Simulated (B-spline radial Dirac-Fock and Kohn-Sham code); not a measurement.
Characteristic X-ray lines: Ac⁴⁹⁺

System: the Ac⁴⁹⁺ ion in the configuration [Kr] 4d4.

Input of the calculation (task.json; shells as n, l, electrons):

```json
{"items": [{
  "Z": 89,
  "q": 49,
  "cfg": [[1, 0, 2], [2, 0, 2], [2, 1, 6], [3, 0, 2], [3, 1, 6], [3, 2, 10], [4, 0, 2], [4, 1, 6], [4, 2, 4]],
  "A": 227,
  "rrms": 5.6697,
  "do": ["binding"]
}]}
```

Command: `python xray_run.py task.json out`

The computed values come from a B-spline atomic structure program: ΔSCF Dirac-Fock with Breit, self-energy and vacuum polarisation, finite nucleus, configuration average. A line energy is the difference of two single-hole energies; the list is a selection of electric-dipole transitions between resolved j subshells. Electron correlation is not included.

```
        line  energy (eV)  wavelength (Å)
 Kβ2' (K-N3)     106272.5         0.11667
Kβ2'' (K-N2)     106028.5         0.11693
  Kβ1 (K-M3)     102933.5         0.12045
  Kβ3 (K-M2)     102171.2         0.12135
  Kα1 (K-L3)      90887.2         0.13642
  Kα2 (K-L2)      87672.5         0.14142
 Lγ3 (L1-N3)      19367.2         0.64018
 Lγ2 (L1-N2)      19123.2         0.64835
 Lγ5 (L2-N1)      18197.6         0.68132
 Lβ3 (L1-M3)      16028.2         0.77354
 Lβ1 (L2-M4)      15790.0         0.78520
 Lβ4 (L1-M2)      15265.9         0.81217
 Lβ6 (L3-N1)      14983.0         0.82750
  Lη (L2-M1)      14159.9         0.87560
 Lα1 (L3-M5)      12731.2         0.97386
 Lα2 (L3-M4)      12575.4         0.98592
  Lℓ (L3-M1)      10945.3          1.1328
 Mζ1 (M5-N3)       2654.2          4.6713
 Mζ2 (M4-N2)       2565.9          4.8321
```
